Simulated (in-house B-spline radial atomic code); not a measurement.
Binding energies in the rutherfordium ion Rf⁺

NIST's tabulated ground configuration is [Rn] 5f14 6d1 7s2; each binding energy is the energy of the ion with one electron taken from that subshell, relaxed, less that of the parent. Level of theory: Dirac-Hartree-Fock, average of configuration, Fermi nucleus of rms radius 5.95324 fm; calculated with a B-spline radial code for spherical atoms. Energies include first-order Breit, QED and recoil terms.

| subshell | X-ray name | binding energy (eV) | -ε (eV) | relaxation (eV) |
| --- | --- | --- | --- | --- |
| 1s | K | 156814 | 158079.2 | 120.8 |
| 2s | L1 | 30991.3 | 31235.7 | 73.1 |
| 2p1/2 | L2 | 29987.2 | 30242.9 | 80.1 |
| 2p3/2 | L3 | 22885.9 | 23045.1 | 70.9 |
| 3s | M1 | 8206.5 | 8287.5 | 43.4 |
| 3p1/2 | M2 | 7745.6 | 7828.7 | 45.5 |
| 3p3/2 | M3 | 6045.5 | 6104.1 | 40.3 |
| 4s | N1 | 2283.8 | 2316.3 | 22.7 |
| 4p3/2 | N3 | 1593.8 | 1618.1 | 20.3 |
| 4f5/2 | N6 | 729.7 | 751.2 | 21.5 |
| 4f7/2 | N7 | 707 | 727.7 | 21.1 |
| 5s | O1 | 560.9 | 574.1 | 10.7 |
| 5p1/2 | O2 | 467.8 | 480.5 | 10.4 |
| 5p3/2 | O3 | 343.5 | 353.0 | 8.7 |
| 6s | P1 | 95.99 | 99.43 | 2.95 |
| 6p1/2 | P2 | 64.46 | 67.48 | 2.66 |
| 6p3/2 | P3 | 42.86 | 44.70 | 1.77 |
| 5f5/2 | - | 32.61 | 37.63 | 5.20 |
| 5f7/2 | - | 29.72 | 34.40 | 4.93 |
| 7s | - | 14.05 | 14.35 | 0.25 |
| 6d | - | 12.84 | 13.38 | 0.57 |

Relaxation = -ε minus the binding energy without Breit, QED and recoil terms.

Emission lines follow as differences of binding energies, with λ = 12398.42 eV·Å / E:

```
 line       holes  energy (eV)  wavelength (Å)
 K-L3  1s → 2p3/2     133928.0        0.092575
 K-L2  1s → 2p1/2     126826.7        0.097759
 K-M3  1s → 3p3/2     150768.4        0.082235
L1-M3  2s → 3p3/2      24945.8         0.49701
L3-M1  2p3/2 → 3s      14679.4         0.84461
```

**Question.** What screening constant σ does Moseley's law, E = (3/4)·13.6057 eV·(Z - σ)², need for K-L3?

**Answer.** σ = -10.56.

Moseley's non-relativistic formula needs a falling, then negative, screening constant for heavy elements, because relativity binds the 1s electron more strongly than the formula allows.

**Question.** What does it cost to remove both a 4s and a 5p1/2 electron?

**Answer.** 2779.1 eV, which is 27.42 eV more than the two single binding energies together.

**Question.** What does it cost to remove both a 3s and a 6p3/2 electron?

**Answer.** 8263.5 eV, which is 14.07 eV more than the two single binding energies together.

Time and hardware: 42 timed runs behind this needed 1.9 to 3.6 s of wall time each (median 2.1 s), on one thread (processor not recorded).
